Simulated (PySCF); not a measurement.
## Structure from NMR data

Molecular formula: C4H3F5O. Simulated spectra:

$^{1}$H NMR (300 MHz, computed): δ 6.55 (m, 1H), 6.48 (m, 1H), 5.35 (m, 1H).

$^{13}$C{$^{1}$H} NMR (computed): δ 153.7 (CH), 131.0 (C), 126.3 (CH), 110.7 (CH).

PySCF calculation with PBE0/pcSseg-1 with gauge-including orbitals and structure optimised with GFN2-xTB; a single conformation, one averaged value for each set of equivalent atoms, non-relativistic, no solvent.

Scale: $^{1}$H (σ = 31.72 ppm), $^{13}$C (σ = 186.93 ppm) against TMS (reference shieldings calculated alike).

Q: Which candidate is it?
A. FC(F)(F)[C@H]1OCC1(F)F
B. FC(F)=COCC(F)(F)F
C. FC(F)O/C=C\C(F)(F)F
D. FC(F)(F)C(F)(F)[C@@H]1CO1

A: C. 

The formula gives 1 degree of unsaturation (no ring in the answer). 4 carbon signals for 4 carbons: no two carbons are equivalent. Carbon types of the structure: 1 × C, 3 × CH, which accounts for all hydrogens. δC 153.7: alkene carbon bearing oxygen; an sp2 carbon further deshielded by the attached heteroatom. δC 131.0: CF3 carbon; 3 electronegative neighbours deshield it. δC 126.3: sp3 CH bonded to 2 F and O; 3 electronegative neighbours deshield it. δC 110.7: β carbon of an enol-ether or enamine type C=C; the O or N lone pair pushes π density onto this β carbon and shields it. δH 6.55: hydrogen on an alkene carbon bearing oxygen; attached to an sp2 carbon and in the plane of the double bond.

The others: FC(F)=COCC(F)(F)F would give 2 signals for carbon-bound and other non-exchanging H, not 3; FC(F)(F)C(F)(F)[C@@H]1CO1 has carbons computed at 128.6, 119.7, 49.3, 41.5, with a different DEPT pattern; FC(F)(F)[C@H]1OCC1(F)F has carbons computed at 131.0, 122.7, 92.3, 85.9, with a different DEPT pattern.

Splittings by $^{19}$F in the carbon and heteronuclear signals aren't shown, as no couplings were computed. Shifts are as computed. Against solution values, carbons near 30 ppm lie about +3 ppm off and those near 130 ppm about +5 ppm. Of 1309 compounds with measured shifts, 239 miss one by over three times the rms of a fit or turn the order of signals round; such compounds aren't used in these exercises. Multiplicities follow the n + 1 count of equivalent neighbours, as no J values were calculated; m marks all less simple cases, F and P coupling included.

Time and hardware: 4 timed runs behind this (PBE0/pcSseg-1 NMR shielding; inputs of 13 atoms) took 23 to 52 s of wall time each, on one thread of Arm Neoverse N1 (where recorded). Some hosts were shared with other jobs, which can slow a run.
